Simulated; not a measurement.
All-electron atom: Hs+ in [Rn] 5f14 6d5 7s2 (the NIST ground configuration). All-electron calculation, non-relativistic Kohn-Sham, exchange-only B88, spin-polarised, spherical densities, point nucleus; open shells are filled with parallel spins first (spin-orbit coupling, left out, can overturn this in heavy ions); relativity is left out, which matters for an element this heavy. Program: a radial shooting solver on a logarithmic mesh with Libxc functionals.

Normalised radial functions P(r) = r R(r), r in bohr:

```
   r/bohr * 6d up (the largest magnitude, 0.834, reaches the edge; | marks zero)
0.0005463                             *
0.0007524                             *
 0.001036                             *
 0.001427                             *
 0.001965                             *
 0.002706                             *
 0.003727                             *
 0.005132                             *
 0.007067                             *
 0.009733                             *
   0.0134                             *
  0.01846                             |*
  0.02542                             | *
    0.035                             |  *
  0.04821                             |    *
  0.06639                             |     *
  0.09069                             |    *
   0.1249                             |*
    0.172                       *     |
   0.2369                     *       |
   0.3262                             *
   0.4492                             |          *
   0.6186                             |         *
   0.8519                       *     |
    1.173       *                     |
    1.616  *                          |
    2.225         *                   |
    3.064                  *          |
     4.22                         *   |
    5.811                            *|
    8.002                             *
    11.02                             *
```

6d up: eigenvalue -18.002 eV, 3 radial nodes at r = 0.129, 0.325, 0.772 bohr, <r> = 1.85 bohr, 90 % of the charge inside 2.76 bohr.

Timing: the calculation behind this took 0.32 s (wall time) on one thread (processor not recorded).
